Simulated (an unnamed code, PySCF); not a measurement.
This PySCF input computes the PBE0/def2-TZVPD energy of bent LiOH in a triplet state (an excited state; the ground state is a closed-shell singlet):

```python
from pyscf import gto, scf, dft

mol = gto.M(
    atom='''
    Li   -1.09905452   -0.98031635   -0.42148302
    O     0.35055651    0.32100927    0.03179574
    H     0.49271153    0.37287484    1.01008312
    ''',
    basis='def2-tzvpd',
    charge=0,
    spin=2,
    verbose=4,
)

mf = dft.UKS(mol, xc='pbe0').density_fit(auxbasis='def2-universal-jkfit')
mf.grids.level = 3
mf.conv_tol = 1e-9
mf.max_cycle = 100
mf.max_memory = 1500
mf.kernel()
if not mf.converged:
    mf = mf.newton()
    mf.kernel(mf.make_rdm1())
for _ in range(2):
    mo, _, stable, _ = mf.stability(return_status=True)
    if stable:
        break
    mf.kernel(mf.make_rdm1(mo, mf.mo_occ))
mf.analyze()
```

Write the same calculation for the unnamed code and say what it gives.


Unnamed-code input:
```yaml
crystal:
  periodic: [false, false, false]
  atoms:
    - {symbol: Li, position_ang: [-1.09905452, -0.98031635, -0.42148302]}
    - {symbol: O, position_ang: [0.35055651, 0.32100927, 0.03179574]}
    - {symbol: H, position_ang: [0.49271153, 0.37287484, 1.01008312]}
basis:
  gaussian:
    orbitals: def2-TZVPD
hamiltonian:
  xc: {name: PBE0}
magnetization: {spin_polarized: true, initial_magnetization: 2}
output: {forces: true}
```
It gives -83.16512 Eh, and PySCF -83.16514 Eh, a difference of 0.02 mEh, from the treatment of integrals and grids.
